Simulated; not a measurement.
```yaml
crystal:
  periodic: [false, false, false]
  atoms:
    - {symbol: Si, position_ang: [-1.358691, -0.371220, -0.721306]}
    - {symbol: Si, position_ang: [-0.231799, 1.849736, -0.034293]}
    - {symbol: Si, position_ang: [-0.540245, -0.839459, 4.385586]}
    - {symbol: Si, position_ang: [2.719492, -1.134630, -0.923593]}
    - {symbol: Si, position_ang: [-0.233943, 1.390011, -2.372886]}
    - {symbol: Si, position_ang: [0.829492, -0.945547, -2.201546]}
    - {symbol: Si, position_ang: [-1.183680, -0.020710, 2.439925]}
    - {symbol: Si, position_ang: [-2.431786, 1.115575, 0.797995]}
    - {symbol: Si, position_ang: [0.935904, -1.123424, 2.574187]}
    - {symbol: Si, position_ang: [-1.324224, -0.640555, -3.089194]}
    - {symbol: Si, position_ang: [2.031542, 1.202070, -1.190172]}
    - {symbol: Si, position_ang: [0.787948, -0.481837, 0.335267]}
basis:
  gaussian: {orbitals: def2-TZVPD, initial_orbitals: start.molden}
total_charge: -1
magnetization: {spin_polarized: true, initial_magnetization: 1}
hamiltonian: {xc: pbe0, dispersion: d4}
scf: {omitted_lower_state_checks: [starts]}
output: {orbitals: {seedname: orbitals}}
```

The file start.molden holds the orbitals of an earlier run on this structure, at another level or in another basis.

```sh
$ dft run in.yaml --threads 4 --pin off --events-out ev --progress --plain --max-ram 6963MiB
```

(1) Does this run fit into the memory that it is given?

Results:

(1) No. It has 516 basis functions, and the program plans for 11 GiB where 7 GiB are given.

Cost: the PBE0-D4/def2-TZVPD single point behind this (12 atoms in its input) lasted 36 s of wall time on 4 threads of Intel Xeon at 2.5 GHz. The host was shared, so the time is rough. The program was a development build.
